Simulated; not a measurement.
Calculated with an electronic-structure code (gas phase, PBE0-D4/def2-TZVP geometries, no zero-point term in ΔE). CCSD(T)/CBS adds triple-zeta CCSD(T) − MP2 to the extrapolated MP2 energy (def2 sets, frozen cores). Functionals use def2-TZVPP. For Ga, Se outer-core shells are correlated without core-valence functions, which leaves a few kJ/mol of doubt a bond. Scalar relativity is left out up to krypton. Each species was taken in one conformer, which may not be the lowest.

Reaction (formal exchange of groups at the Se–Ga bond): `[OH][Ga]([OH])[SeH]` + `C#CSC` → `CSC#C[SeH]` + `[OH][GaH][OH]`

| level | ΔE (kcal/mol) |
| --- | --- |
| revPBE-D4 | 26.9 |
| CAM-B3LYP-D4 | 29.6 |
| revPBE | 27.3 |
| BLYP | 27.7 |
| LC-ωPBE | 29.4 |
| CCSD(T)/def2-SVP | 31.4 |
| SCS-MP2/def2-TZVPP | 30.2 |
| SCS-MP2/def2-QZVPP | 30.6 |

Problem. What does CCSD(T)/CBS give? (Best estimate.)

Solution. Computed: +31.8 kcal/mol. The listed levels differ from it by -4.9, -2.2, -4.5, -4.1, -2.4, -0.4, -1.6, -1.2 kcal/mol.

Largest T1 diagnostic among the species: 0.015.

From PBE to PBE0 (25 % exact exchange), in def2-TZVPP and without D4, ΔE moves by +2.0 kcal/mol. In def2-TZVPP, CCSD(T) changes the Hartree–Fock value by −3.1 kcal/mol (the triples alone add −0.7 kcal/mol) and MP2 changes it by −3.5 kcal/mol. Leaving LDA and LC-ωPBE aside and taking each functional with its dispersion term where it has one, the values, not all of them listed here, spread over 5.3 kcal/mol, from B97M-V to BHLYP-D4. LDA lies −1.2 kcal/mol from PBE without D4.

CCSD(T)/CBS has its own doubt, a few kJ/mol and more with outer-core shells, so smaller differences from it don't rank the levels.

Wall times of runs on species here (6 to 9 atoms): revPBE-D4/def2-TZVPP single point (4 runs), 0.85 to 2.4 s each on 2 to 4 threads; PBE0-D4/def2-TZVP vibrational analysis (4 runs), 31 s to 2.4 min each on 2 to 4 threads, plus one NVIDIA H100 GPU for one of the runs. They ran on AMD EPYC 7R13 or Arm Neoverse V1 (where recorded). Some hosts and some GPUs were shared with other jobs. The program was a development build.
